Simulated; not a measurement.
All-electron atom: C in 2s2 2p2 3d2 (not the ground configuration).

All-electron calculation, non-relativistic Kohn-Sham, PBE, spin-unpolarised, spherical densities, point nucleus. Program: a radial shooting solver on a logarithmic mesh with Libxc functionals.

Energy parts (eV):
| part | energy |
|---|---|
| total | -363.990 |
| kinetic | 360.863 |
| electron-nucleus | -894.937 |
| Hartree | 233.403 |
| exchange-correlation | -63.319 |

Orbitals (lengths in bohr, moments of r in powers of bohr; r(max) is where P^2 peaks):
orbital  occ.  eigenvalue (eV)  r(max)    <r>  <r^4>
2s          2         -39.9199  0.9537  1.161  4.568
2p          2         -33.3916  0.7664  1.022  3.530
3p          0          -3.6656   3.677  4.362  819.3
3d          2          -1.1267   5.035  6.097   3651

The highest occupied level is 3d at -1.127 eV. The configuration is held as typed, so some empty levels lie below it. The density falls to 0.001 e/bohr^3 at r = 5.09 bohr. The electron density at the nucleus is 12.42 e/bohr^3. Summed over all electrons, <r^2> = 94.58 bohr^2, which gives a Langevin (diamagnetic) susceptibility term of -74.9 x 10^-6 cm^3/mol.

The run behind this took 0.05 s of wall time on one thread (processor not recorded).
